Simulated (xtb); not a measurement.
CH$_{4}$N, charge -1, singlet, from a rough starting geometry (a state made from the parent by changing its charge); xtb with GFN2-xTB.

Input for xtb:
```
$ xtb mol.xyz --gfn 2 --chrg -1 --opt vtight --json

# file mol.xyz
6

C     -0.32166645    -0.04271530    -0.00787447
N      0.94213350    -0.45848080    -0.37762382
H     -0.59537610     0.00656397     1.13854433
H     -1.05105013    -0.71220376    -0.44286789
H     -0.62850272     1.06566113    -0.34084097
H      1.65137720     0.19370286     0.09260071
```

**Question.** Predict the main parts of the log of this xtb run.

**Answer.** 
```
   ID    Z sym.   atoms
    1    6 C      1
    2    7 N      2
    3    1 H      3-6

           -------------------------------------------------
          |                Calculation Setup                |
           -------------------------------------------------

           -------------------------------------------------
          |                 G F N 2 - x T B                 |
           -------------------------------------------------

          ...................................................
          :                      SETUP                      :
          :.................................................:
          :  # basis functions                  12          :
          :  # atomic orbitals                  12          :
          :  # shells                            8          :
          :  # electrons                        14          :
          :  max. iterations                   250          :
          :  Hamiltonian                  GFN2-xTB          :
          :  restarted?                      false          :
          :  GBSA solvation                  false          :
          :  PC potential                    false          :
          :  electronic temp.          300.0000000     K    :
          :  accuracy                    1.0000000          :
          :  -> integral cutoff          0.2500000E+02      :
          :  -> integral neglect         0.1000000E-07      :
          :  -> SCF convergence          0.1000000E-05 Eh   :
          :  -> wf. convergence          0.1000000E-03 e    :
          :  Broyden damping             0.4000000          :
          :  net charge                         -1          :
          :  unpaired electrons                  0          :
          ...................................................

 iter      E             dE          RMSdq      gap      omega  full diag
   1     -7.1873144 -0.718731E+01  0.445E+00    9.13       0.0  T
   2     -7.2473190 -0.600046E-01  0.170E+00    7.94       1.0  T
   3     -7.2485883 -0.126927E-02  0.904E-01    8.16       1.0  T
   4     -7.2486989 -0.110616E-03  0.110E-01    8.05       1.0  T
   5     -7.2487108 -0.118502E-04  0.335E-02    8.05       1.2  T
   6     -7.2487112 -0.477999E-06  0.870E-03    8.05       4.7  T
   7     -7.2487115 -0.264325E-06  0.290E-03    8.05      14.1  T
   8     -7.2487115 -0.190492E-07  0.326E-04    8.05     125.2  T
   9     -7.2487115 -0.180497E-09  0.113E-04    8.05     360.1  T

[...]
         :: total energy              -7.184919247273 Eh    ::
 * total energy  :    -7.1849192 Eh     change       -0.2115641E-10 Eh
 * total energy  :    -7.1859791 Eh     change       -0.1059862E-02 Eh
 * total energy  :    -7.1861455 Eh     change       -0.1663486E-03 Eh
 * total energy  :    -7.1861647 Eh     change       -0.1925738E-04 Eh
 * total energy  :    -7.1861772 Eh     change       -0.1245009E-04 Eh
 * total energy  :    -7.1861794 Eh     change       -0.2238272E-05 Eh
 * total energy  :    -7.1861814 Eh     change       -0.2041925E-05 Eh
 * total energy  :    -7.1861816 Eh     change       -0.1259379E-06 Eh
 * total energy  :    -7.1861816 Eh     change       -0.3776444E-07 Eh
   *** GEOMETRY OPTIMIZATION CONVERGED AFTER 9 ITERATIONS ***
         :: total energy              -7.186181609689 Eh    ::
[...]
      -------------------------------------------------------------
                  HL-Gap            0.3065734 Eh            8.3423 eV
             Fermi-level            0.1340486 Eh            3.6476 eV

     #   Z          covCN         q      C6AA      α(0)
     1   6 C        3.629     0.128    18.873     6.256
     2   7 N        1.768    -0.684    40.846     9.463
     3   1 H        0.899    -0.165     8.521     4.568
     4   1 H        0.922    -0.080     4.917     3.468
     5   1 H        0.899    -0.165     8.522     4.568
     6   1 H        0.858    -0.033     3.736     3.028

 Mol. C6AA /au·bohr⁶  :        428.208747
 Mol. C8AA /au·bohr⁸  :       7741.268632
 Mol. α(0) /au        :         31.350368

Wiberg/Mayer (AO) data.
largest (>0.10) Wiberg bond orders for each atom

 ---------------------------------------------------------------------------
     #   Z sym  total        # sym  WBO       # sym  WBO       # sym  WBO
 ---------------------------------------------------------------------------
     1   6 C    3.963 --     2 N    1.196     4 H    0.971     3 H    0.897
                             5 H    0.897
     2   7 N    2.326 --     1 C    1.196     6 H    0.978
     3   1 H    0.973 --     1 C    0.897
     4   1 H    0.994 --     1 C    0.971
     5   1 H    0.973 --     1 C    0.897
     6   1 H    0.999 --     2 N    0.978
 ---------------------------------------------------------------------------

Topologies differ in total number of bonds
Writing topology from bond orders to xtbtopo.mol

molecular dipole:
                 x           y           z       tot (Debye)
 q only:       -0.864       0.351       0.271
   full:       -1.136       0.760       0.571       3.765
molecular quadrupole (traceless):
                xx          xy          yy          xz          yz          zz
 q only:       -2.021       1.835       0.928       1.412      -0.423       1.093
  q+dip:       -1.908       3.181       0.761       2.373      -0.866       1.147
   full:       -1.604       3.263       0.647       2.411      -0.766       0.957

optimized geometry written to: xtbopt.xyz

           -------------------------------------------------
          | TOTAL ENERGY               -7.186181609689 Eh   |
          | GRADIENT NORM               0.000099394227 Eh/α |
          | HOMO-LUMO GAP               8.342285870748 eV   |
           -------------------------------------------------

normal termination of xtb
```
